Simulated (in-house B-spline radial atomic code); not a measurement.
Whole-atom quantities along the 112-electron series, configuration [Rn] 5f14 6d10 7s2. Breit and QED terms are first order and not part of the total energy; the density at the nucleus is averaged over the nuclear charge. Computed with a B-spline radial code for spherical atoms: Dirac-Hartree-Fock, average of the configuration, finite nuclei.

For ions that NIST doesn't list, the configuration is carried over from the isoelectronic series.

```
 ion    Z  E/Z² (Eh)  Σ<r²> (bohr²)  n(0)/Z³ (bohr⁻³)  Lamb diamagnetic shielding (ppm)  repulsion over attraction  Breit energy (eV)  vacuum polarisation (eV)  Dirac less non-relativistic energy (Eh)
  Cn  112     -3.773         77.989            20.613                           20779.6                    0.12387            2100.08                   -789.69                                 -6390.39
Fl2+  114    -3.8254         62.113            23.289                           21652.6                    0.12123            2256.91                   -904.01                                 -7024.18
Mc3+  115    -3.8523         56.898            24.845                           22109.6                    0.11984             2339.7                   -968.32                                 -7364.05
Lv4+  116          ?              ?                 ?                                 ?                          ?                  ?                         ?                                        ?
Ts5+  117          ?              ?                 ?                                 ?                          ?                  ?                         ?                                        ?
Og6+  118    -3.9356         45.892            30.138                           23568.4                    0.11543            2606.89                  -1192.36                                 -8481.48
```

(1) Fill in the row of Lv4+.

(2) Fill in the row of Ts5+.

(3) With what power of Z does the column «Dirac less non-relativistic energy (Eh)» change over this range?

Results:

(1) E/Z² (Eh): -3.8796; Σ<r²> (bohr²): 52.623; n(0)/Z³ (bohr⁻³): 26.44; Lamb diamagnetic shielding (ppm): 22579.5; repulsion over attraction: 0.11841; Breit energy (eV): 2425.44; vacuum polarisation (eV): -1037.09; Dirac less non-relativistic energy (Eh): -7719.06.

(2) E/Z² (Eh): -3.9073; Σ<r²> (bohr²): 49.011; n(0)/Z³ (bohr⁻³): 28.218; Lamb diamagnetic shielding (ppm): 23065.7; repulsion over attraction: 0.11694; Breit energy (eV): 2514.47; vacuum polarisation (eV): -1111.73; Dirac less non-relativistic energy (Eh): -8091.42.

(3) A fit of the logarithm of its size against log Z from Z = 112 to 118 has slope 5.42. An unscreened hydrogenic electron would give 4 at low Z; screening makes the apparent power larger near the neutral end, and relativity raises it again at high Z.

Cost: 12 timed runs behind this took 0.1 to 2.6 s of wall time each (median 1 s), on one thread (processor not recorded).
